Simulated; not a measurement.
Reactions of CH₇ClSiSn (`C[SiH](Cl)[SnH3]`).

Isolated molecules relaxed with PBE0-D4/def2-TZVP; ΔE leaves out vibrations. CBS: MP2 limit from def2 TZ/QZ plus the TZ coupled-cluster correction, frozen cores. This one scheme is used for every species. DFT in def2-TZVPP. B3LYP here is the variant with VWN-RPA as its local correlation; programs differ in this. Elements past krypton have def2 core potentials. For Br, Sn outer-core shells are correlated without core-valence functions, which leaves a few kJ/mol of doubt a bond. Scalar relativity is left out up to krypton. Each species was taken in one conformer, which may not be the lowest.

| reaction | B3LYP-D4 (eV) | r2SCAN-D4 (eV) | PBE-D4 (eV) |
| --- | --- | --- | --- |
| `C[SiH](Cl)[SnH3]` + `C[SiH2]F` → `C[SiH](F)[SnH3]` + `C[SiH2]Cl` | 0.06 | 0.06 | 0.06 |
| `C[SiH](Cl)[SnH3]` → `C[SiH]` + `[Cl][SnH3]` | 2.72 | 2.97 | 2.86 |
| `C[SiH](Cl)[SnH3]` + `BS` → `BS[SiH](C)Cl` + `[SnH4]` | -0.33 | -0.37 | -0.30 |
| `C[SiH](Cl)[SnH3]` + propene → `C[SiH2][SnH3]` + `C=C(C)Cl` | 1.48 | 1.46 | 1.39 |
| `C[SiH](Cl)[SnH3]` + `[AlH2][SH]` → `[AlH2][S][SnH3]` + `C[SiH2]Cl` | -0.43 | -0.45 | -0.35 |
| `C[SiH](Cl)[SnH3]` + `[OH][Sn][Br]` → `C[SiH](O)[SnH3]` + `[Cl][Sn][Br]` | -0.61 | -0.56 | -0.52 |
| `C[SiH](Cl)[SnH3]` + `O=C=[N][AlH2]` → `O=C=[N][SnH3]` + `C[SiH]([AlH2])Cl` | 1.41 | 1.42 | 1.33 |
| `C[SiH](Cl)[SnH3]` + BH₃ → `B[SiH](Cl)[SnH3]` + CH₄ | 0.06 | -0.12 | -0.29 |
| `C[SiH](Cl)[SnH3]` + `O=C=N[SiH2]Cl` → `C[SiH](Cl)N=C=O` + `Cl[SiH2][SnH3]` | -0.07 | -0.09 | -0.08 |
| `C[SiH](Cl)[SnH3]` + CH₄ → `C[SiH](C)[SnH3]` + HCl | 1.12 | 1.13 | 1.08 |

Q: Give the CCSD(T)/CBS values in the same order. (Best estimate.)

A: The calculation gave: 0.08, 2.79, -0.32, 1.51, -0.48, -0.54, 1.37, 0.06, -0.07, 1.09 eV.

Largest T1 diagnostic: 0.016, for `O=C=[N][AlH2]`.

Wall-clock times of runs on species here (2 to 14 atoms): PBE-D4/def2-TZVPP single point (28 runs), 0.25 to 4.3 s each on 2 to 4 threads, plus one NVIDIA H100 GPU for one of the runs; PBE0-D4/def2-TZVP vibrational analysis (25 runs), 1.5 s to 3.5 min each on 2 to 4 threads. They ran on various AMD EPYC and Arm Neoverse processors (where recorded). Some hosts and some GPUs were shared, and the program was a development build.
